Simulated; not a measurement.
The numbers below are computed, except where a source is named.
Species: Np+. Configuration: [Rn] 5f4 6d1.5 7s0.5 (fractional occupations, a model configuration).

Level of theory: scalar-relativistic Kohn-Sham, XLYP, spin-polarised, spherical densities, finite nucleus; open shells are filled with parallel spins first (spin-orbit coupling, left out, can overturn this in heavy ions); Fermi nuclear charge, rms radius 5.7436 fm (a radial shooting solver on a logarithmic mesh with Libxc functionals).

Energy parts (eV):
| part | energy |
|---|---|
| total | -782347.94 |
| kinetic | 923011.78 |
| electron-nucleus | -1982375.95 |
| Hartree | 290173.08 |
| exchange-correlation | -13156.85 |

Orbitals (lengths in bohr, moments of r in powers of bohr; <r^-3> diverges for s and p1/2; r(90%) holds 90 % of the orbital's charge):
| orbital | occ. | eigenvalue (eV) | <r^-3> | <r> | r(90%) | <r^4> |
|---|---|---|---|---|---|---|
| 1s up | 1 | -119046.3 | - | 0.01344 | 0.0249 | 1.850e-07 |
| 1s down | 1 | -119046.3 | - | 0.01344 | 0.0249 | 1.850e-07 |
| 2s up | 1 | -22359.14 | - | 0.05640 | 0.0882 | 0.00002520 |
| 2s down | 1 | -22359.11 | - | 0.05640 | 0.0882 | 0.00002520 |
| 2p up | 3 | -18520.79 | 49750 | 0.05269 | 0.0862 | 0.00002316 |
| 2p down | 3 | -18520.76 | 49750 | 0.05269 | 0.0862 | 0.00002316 |
| 3s up | 1 | -5670.636 | - | 0.1455 | 0.214 | 0.0008880 |
| 3s down | 1 | -5670.254 | - | 0.1455 | 0.214 | 0.0008879 |
| 3p up | 3 | -4607.372 | 12120 | 0.1500 | 0.224 | 0.001066 |
| 3p down | 3 | -4606.973 | 12120 | 0.1500 | 0.224 | 0.001066 |
| 3d up | 5 | -3696.715 | 1334 | 0.1365 | 0.211 | 0.0008245 |
| 3d down | 5 | -3696.397 | 1334 | 0.1365 | 0.211 | 0.0008244 |
| 4s up | 1 | -1458.899 | - | 0.3148 | 0.450 | 0.01785 |
| 4s down | 1 | -1458.632 | - | 0.3148 | 0.450 | 0.01785 |
| 4p up | 3 | -1111.503 | 3204 | 0.3394 | 0.490 | 0.02490 |
| 4p down | 3 | -1111.278 | 3203 | 0.3394 | 0.490 | 0.02490 |
| 4d up | 5 | -766.1073 | 322.1 | 0.3520 | 0.520 | 0.03122 |
| 4d down | 5 | -765.8607 | 322.0 | 0.3520 | 0.520 | 0.03119 |
| 4f up | 7 | -401.9899 | 72.28 | 0.3474 | 0.538 | 0.03542 |
| 4f down | 7 | -401.6069 | 72.28 | 0.3473 | 0.537 | 0.03533 |
| 5s up | 1 | -331.0878 | - | 0.6534 | 0.922 | 0.3186 |
| 5s down | 1 | -329.7830 | - | 0.6523 | 0.920 | 0.3165 |
| 5p up | 3 | -223.1686 | 765.6 | 0.7361 | 1.05 | 0.5270 |
| 5p down | 3 | -221.4570 | 770.7 | 0.7345 | 1.04 | 0.5227 |
| 5d up | 5 | -110.6347 | 62.89 | 0.8626 | 1.25 | 1.077 |
| 5d down | 5 | -108.5114 | 63.46 | 0.8603 | 1.25 | 1.068 |
| 6s up | 1 | -56.0262 | - | 1.436 | 2.04 | 7.615 |
| 6s down | 1 | -53.6646 | - | 1.440 | 2.05 | 7.747 |
| 6p up | 3 | -30.0809 | 123.3 | 1.778 | 2.57 | 18.99 |
| 6p down | 3 | -28.0214 | 120.2 | 1.793 | 2.60 | 19.92 |
| 5f up | 4 | -10.4029 | 6.195 | 1.398 | 2.27 | 13.66 |
| 7s up | 0.5 | -9.5050 | - | 3.687 | 5.30 | 342.0 |
| 7s down | 0 | -8.6305 | - | 3.775 | 5.41 | 372.6 |
| 5f down | 0 | -8.0983 | 6.090 | 1.433 | 2.36 | 16.97 |
| 6d up | 1.5 | -7.8843 | 4.420 | 2.926 | 4.49 | 174.6 |
| 6d down | 0 | -6.6224 | 3.844 | 3.081 | 4.75 | 218.9 |

The highest occupied level is 6d up at -7.884 eV. The configuration is held as typed, so some empty levels lie below it. Spin moment in Bohr magnetons: 6. The spin density at the nucleus is 77.4 e/bohr^3 (1s 0.3, 2s -1.5, 3s -8.9, 4s 9.2, 5s -39.0, 6s 16.6, 7s 100.6).

The calculation behind this needed 0.41 s of wall time on one thread (processor not recorded).
